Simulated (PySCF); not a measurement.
The PySCF input:
```python
from pyscf import gto, scf, dft

mol = gto.Mole()
mol.atom = '''
    B     0.452468    1.031752    0.709243
    H     1.556634    1.120764    1.166773
    H     0.547867    1.946340   -0.053854
    H    -0.125136    0.998201    1.754775
    P    -0.199921   -0.436466   -0.303201
    H     0.470160   -0.696380   -1.479839
    H    -1.504052   -0.327519   -0.731364
    H    -0.208990   -1.653179    0.345310
'''
mol.basis = 'cc-pvdz'
mol.charge = 1
mol.spin = 1
mol.verbose = 4
mol.build()

mf = dft.UKS(mol)
mf.xc = 'pbe0'
mf.kernel()
```

Question: What does this run give for the Mulliken (on the basis functions themselves) charges in atom order, number of basis functions?

Answer: 
```
Property                                                                                                                             Result
------------------------------------------------------------------  -----------------------------------------------------------------------
Mulliken (on the basis functions themselves) charges in atom order  B1 -0.29, H2 0.24, H3 0.17, H4 0.17, P5 0.26, H6 0.15, H7 0.15, H8 0.15
number of basis functions                                                                                                                62
```

These values belong to the state on which the SCF converged, which isn't shown to be the lowest.
